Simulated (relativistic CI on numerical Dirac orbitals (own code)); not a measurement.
## One change at a time: Ac77+

Base calculation: Dirac-Coulomb-Breit CI, KLI orbitals optimised for each configuration, a model potential for QED, unscaled Slater integrals.

Configurations in the expansion (outside the closed core [Ne]): 3s2, 3s.3p, 3p2, 3s.3d, 3d2, 3p.3d, 3p.4s, 3d.4s, 3s.4s, 3s.4p, 3s.4d, 3s.4f, 3s.5s, 3s.5p, 4s2, 3s.5d, 3s.5f, 3s.5g, 3s.6s, 3s.6p, 3s.6d. Levels of other configurations are missing.

Variants: (1) QED terms removed; (2) only the first 3 configurations. Shifts of the energy above 3s2 1S_0, in eV, for the lowest level and the first level of each name with at least 55 % of one term (blank where a level changes its place among those of its configuration and J or its character, or is not in the variant):

| Level | Base | Δ(1) | Δ(2) |
| --- | --- | --- | --- |
| 3s2 1S_0 | 0.00 | 0.00 | 0.00 |
| 3s.3p 3P°_0 | 190.60 | +9.06 | +0.10 |
| 3s.3p 3P°_1 | 211.65 | +9.08 | +0.88 |
| 3p2 3P_0 | 452.34 | +18.16 | +0.76 |
| 3s.3p 3P°_2 | 1094.38 | +8.65 | +0.18 |
| 3s.3p 1P°_1 | 1141.84 | +8.70 | +2.47 |
| 3p2 3P_1 | 1337.19 | +17.83 | +0.16 |
| 3s.3d 3D_1 | 1364.23 | +10.82 |  |
| 3s.3d 3D_2 | 1387.06 | +12.68 |  |
| 3s.3d 3D_3 | 1558.72 | +10.34 |  |
| 3p.3d 3F°_2 | 1568.21 | +20.00 |  |
| 3s.3d 1D_2 | 1580.17 | +10.51 |  |
| 3p2 3P_2 | 2249.22 | +17.43 | -0.51 |
| 3p2 1S_0 | 2274.41 | +17.45 | +3.24 |

At this charge energies of transitions that change n are usually good to better than 1 %, and those within a shell (Δn = 0) to a few per cent.

Ionisation energy from the two ground configurations alone: base 11026.8 eV; QED terms removed 11037.5 eV. The NIST ASD value (theoretical) is 11030 eV.

LS names give the leading component of a level, which can be under half, so a name can repeat, a term be missing and a line seem to break the LS rules.

Timing: 3 timed runs behind this needed 0.08 to 1.3 s of wall time each, on one thread (processor not recorded).
